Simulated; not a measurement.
C$_{2}$H$_{8}$AlNO, closed shell: a relaxation.

The input file, in.yaml:

```yaml
crystal:
  periodic: [false, false, false]
  atoms:
    - {symbol: Al, position_ang: [1.332932, 0.039210, 1.319631]}
    - {symbol: N, position_ang: [-0.047543, 0.000317, 0.044639]}
    - {symbol: C, position_ang: [-0.391283, -1.223266, -0.632271]}
    - {symbol: C, position_ang: [-0.406144, 1.187192, -0.687790]}
    - {symbol: O, position_ang: [0.038344, 0.056007, 2.402342]}
    - {symbol: H, position_ang: [-0.416391, 0.033089, 1.533774]}
    - {symbol: H, position_ang: [2.895898, 0.045349, 1.108205]}
    - {symbol: H, position_ang: [-0.241822, -2.085300, 0.031535]}
    - {symbol: H, position_ang: [0.216834, -1.373340, -1.533645]}
    - {symbol: H, position_ang: [-1.449508, -1.233838, -0.935678]}
    - {symbol: H, position_ang: [-0.267225, 2.080766, -0.064522]}
    - {symbol: H, position_ang: [0.200247, 1.302899, -1.595439]}
    - {symbol: H, position_ang: [-1.464437, 1.170915, -0.990880]}
basis:
  gaussian: {orbitals: def2-TZVP}
hamiltonian: {xc: pbe0, dispersion: d4}
relax: {f_tol: 0.005, max_steps: 200}
```

Command:

```bash
dft run in.yaml --threads 8 --pin off --events-out ev --progress --plain --max-ram 19148MiB
```

The run's output:

```
Functional definition: PBE0
  name "PBE0"
  cite "Adamo & Barone, J. Chem. Phys. 110, 6158 (1999) doi:10.1063/1.478522"
  cite "Perdew, Burke & Ernzerhof, Phys. Rev. Lett. 77, 3865 (1996) doi:10.1103/PhysRevLett.77.3865"
  parent pbe
  parameter a = 0.25
  parameter kappa = 0.804
  parameter beta = 0.06672455060314922
  exchange = (1 - a)*pbe_x(kappa = kappa, mu = beta*pi^2/3) + a*exact_x
  correlation = pbe_c(beta = beta)
1297 factors; their error is unknown
mean field evaluation 1: about -12317.8735 eV, gradient 8.2e1 eV
mean field evaluation 2: about -12265.4090 eV, gradient 1.7e2 eV
mean field evaluation 4: about -12331.0451 eV, gradient 1.3e1 eV
mean field evaluation 8: about -12331.3939 eV, gradient 2.8e-1 eV
mean field evaluation 16: about -12331.4027 eV, gradient 5.6e-4 eV
mean field -12331.40273218 eV, -453.1706918827 hartree, gradient 4.1e-5 eV, S^2 0.000000; 0 other end points of the search recorded, 0 dependent functions left out
the calculation of the forces begins
reference -12331.40276927 eV, -453.1706932457 hartree; 24, 24 occupied and 185, 185 virtual orbitals, 1297 factors
relax step   1: F+E_penalty+E_count = -12331.61949957 eV  Δ(F+E_penalty+E_count) = +0.000e0 eV  max|allowed force component| = 2.737e0 eV/Å  Δτ_max = 0.0000 Å  (30 SCF iters, accepted)
relax step   2: F+E_penalty+E_count = -12332.05118461 eV  Δ(F+E_penalty+E_count) = -4.317e-1 eV  max|allowed force component| = 1.477e0 eV/Å  Δτ_max = 0.1774 Å  (31 SCF iters, accepted)
relax step   3: F+E_penalty+E_count = -12332.33401026 eV  Δ(F+E_penalty+E_count) = -2.828e-1 eV  max|allowed force component| = 2.029e0 eV/Å  Δτ_max = 0.1948 Å  (31 SCF iters, accepted)
relax step   4: F+E_penalty+E_count = -12332.57831030 eV  Δ(F+E_penalty+E_count) = -2.443e-1 eV  max|allowed force component| = 1.375e0 eV/Å  Δτ_max = 0.2000 Å  (31 SCF iters, accepted)
relax step   5: F+E_penalty+E_count = -12332.77580499 eV  Δ(F+E_penalty+E_count) = -1.975e-1 eV  max|allowed force component| = 9.845e-1 eV/Å  Δτ_max = 0.1948 Å  (32 SCF iters, accepted)
relax step   6: F+E_penalty+E_count = -12332.89345485 eV  Δ(F+E_penalty+E_count) = -1.176e-1 eV  max|allowed force component| = 6.025e-1 eV/Å  Δτ_max = 0.2000 Å  (31 SCF iters, accepted)
relax step   7: F+E_penalty+E_count = -12332.96827767 eV  Δ(F+E_penalty+E_count) = -7.482e-2 eV  max|allowed force component| = 3.888e-1 eV/Å  Δτ_max = 0.2000 Å  (31 SCF iters, accepted)
relax step   8: F+E_penalty+E_count = -12332.97699378 eV  Δ(F+E_penalty+E_count) = -8.716e-3 eV  max|allowed force component| = 5.610e-1 eV/Å  Δτ_max = 0.2000 Å  (32 SCF iters, accepted)
relax step   9: F+E_penalty+E_count = -12332.97963160 eV  Δ(F+E_penalty+E_count) = -2.638e-3 eV  max|allowed force component| = 6.392e-1 eV/Å  Δτ_max = 0.1533 Å  (30 SCF iters, accepted)
relax step  10: F+E_penalty+E_count = -12332.99721402 eV  Δ(F+E_penalty+E_count) = -1.758e-2 eV  max|allowed force component| = 3.826e-1 eV/Å  Δτ_max = 0.1353 Å  (30 SCF iters, accepted)
relax step  11: F+E_penalty+E_count = -12333.01523824 eV  Δ(F+E_penalty+E_count) = -1.802e-2 eV  max|allowed force component| = 3.009e-1 eV/Å  Δτ_max = 0.2000 Å  (32 SCF iters, accepted)
relax step  12: F+E_penalty+E_count = -12333.03814944 eV  Δ(F+E_penalty+E_count) = -2.291e-2 eV  max|allowed force component| = 3.893e-1 eV/Å  Δτ_max = 0.1912 Å  (31 SCF iters, accepted)
relax step  13: F+E_penalty+E_count = -12333.07493777 eV  Δ(F+E_penalty+E_count) = -3.679e-2 eV  max|allowed force component| = 4.808e-1 eV/Å  Δτ_max = 0.1953 Å  (30 SCF iters, accepted)
relax step  14: F+E_penalty+E_count = -12333.11606625 eV  Δ(F+E_penalty+E_count) = -4.113e-2 eV  max|allowed force component| = 3.655e-1 eV/Å  Δτ_max = 0.1953 Å  (31 SCF iters, accepted)
relax step  15: F+E_penalty+E_count = -12333.16370022 eV  Δ(F+E_penalty+E_count) = -4.763e-2 eV  max|allowed force component| = 4.168e-1 eV/Å  Δτ_max = 0.1956 Å  (30 SCF iters, accepted)
relax step  16: F+E_penalty+E_count = -12333.22182564 eV  Δ(F+E_penalty+E_count) = -5.813e-2 eV  max|allowed force component| = 3.894e-1 eV/Å  Δτ_max = 0.2000 Å  (31 SCF iters, accepted)
relax step  17: F+E_penalty+E_count = -12333.27306492 eV  Δ(F+E_penalty+E_count) = -5.124e-2 eV  max|allowed force component| = 2.827e-1 eV/Å  Δτ_max = 0.2000 Å  (31 SCF iters, accepted)
relax step  18: F+E_penalty+E_count = -12333.31604862 eV  Δ(F+E_penalty+E_count) = -4.298e-2 eV  max|allowed force component| = 1.893e-1 eV/Å  Δτ_max = 0.2000 Å  (31 SCF iters, accepted)
relax step  19: F+E_penalty+E_count = -12333.33447076 eV  Δ(F+E_penalty+E_count) = -1.842e-2 eV  max|allowed force component| = 8.724e-1 eV/Å  Δτ_max = 0.1909 Å  (31 SCF iters, accepted)
relax step  20: F+E_penalty+E_count = -12333.36644460 eV  Δ(F+E_penalty+E_count) = -3.197e-2 eV  max|allowed force component| = 9.997e-2 eV/Å  Δτ_max = 0.1999 Å  (30 SCF iters, accepted)
relax step  21: F+E_penalty+E_count = -12333.37196964 eV  Δ(F+E_penalty+E_count) = -5.525e-3 eV  max|allowed force component| = 1.371e-1 eV/Å  Δτ_max = 0.2000 Å  (29 SCF iters, accepted)
relax step  22: F+E_penalty+E_count = -12333.37420553 eV  Δ(F+E_penalty+E_count) = -2.236e-3 eV  max|allowed force component| = 2.205e-1 eV/Å  Δτ_max = 0.0936 Å  (33 SCF iters, accepted)
relax step  23: F+E_penalty+E_count = -12333.37496402 eV  Δ(F+E_penalty+E_count) = -7.585e-4 eV  max|allowed force component| = 1.038e-1 eV/Å  Δτ_max = 0.0492 Å  (31 SCF iters, accepted)
relax step  24: F+E_penalty+E_count = -12333.37791741 eV  Δ(F+E_penalty+E_count) = -2.953e-3 eV  max|allowed force component| = 1.380e-2 eV/Å  Δτ_max = 0.0390 Å  (32 SCF iters, accepted)
relax step  25: F+E_penalty+E_count = -12333.37794956 eV  Δ(F+E_penalty+E_count) = -3.214e-5 eV  max|allowed force component| = 2.413e-2 eV/Å  Δτ_max = 0.0150 Å  (32 SCF iters, accepted)
relax step  26: F+E_penalty+E_count = -12333.37802750 eV  Δ(F+E_penalty+E_count) = -7.794e-5 eV  max|allowed force component| = 1.339e-2 eV/Å  Δτ_max = 0.0070 Å  (33 SCF iters, accepted)
relax step  27: F+E_penalty+E_count = -12333.37803921 eV  Δ(F+E_penalty+E_count) = -1.171e-5 eV  max|allowed force component| = 3.396e-3 eV/Å  Δτ_max = 0.0036 Å  (33 SCF iters, accepted)
Total energy: -12333.37807701 eV, -453.2432844662 hartree
Atom 0 at     0.791986     0.384054     1.407863 Å, force    -0.001487     0.000111    -0.003396 eV/Å
Atom 1 at    -0.001311     0.132082    -0.157437 Å, force     0.000516     0.000100     0.001042 eV/Å
Atom 2 at    -0.742913    -1.042234    -0.538483 Å, force     0.000560     0.001287    -0.000085 eV/Å
Atom 3 at     0.037256     1.122093    -1.206098 Å, force     0.000110     0.000133     0.000457 eV/Å
Atom 4 at     0.744542    -0.777180     2.641988 Å, force    -0.000730    -0.001833     0.000197 eV/Å
Atom 5 at     0.307301    -1.624449     2.605731 Å, force     0.000889     0.000862     0.000223 eV/Å
Atom 6 at     1.569127     1.725543     1.673182 Å, force     0.000264     0.000493     0.000297 eV/Å
Atom 7 at    -0.756343    -1.777432     0.270277 Å, force    -0.000646    -0.000542     0.000060 eV/Å
Atom 8 at    -0.306665    -1.531000    -1.421969 Å, force     0.000180    -0.000240     0.000612 eV/Å
Atom 9 at    -1.787796    -0.802792    -0.784780 Å, force     0.000126    -0.000092     0.000195 eV/Å
Atom 10 at     0.606044     2.000338    -0.888955 Å, force     0.000007     0.000208    -0.000161 eV/Å
Atom 11 at     0.510398     0.730215    -2.118264 Å, force     0.000212    -0.000339     0.000261 eV/Å
Atom 12 at    -0.971724     1.460762    -1.483154 Å, force    -0.000001    -0.000149     0.000297 eV/Å
Dipole moment:    -0.228914    -0.207707    -0.293322 e Å

[the SCF lines of later steps are left out]
```

The lines “mean field evaluation” count trial sets of orbitals through the whole run, from several starts and some on an approximate energy, so they need not fall steadily or lie above the final value.

The run took about 54 s on 8 CPU threads of a Oxide Virtual Turin-like (shared host).
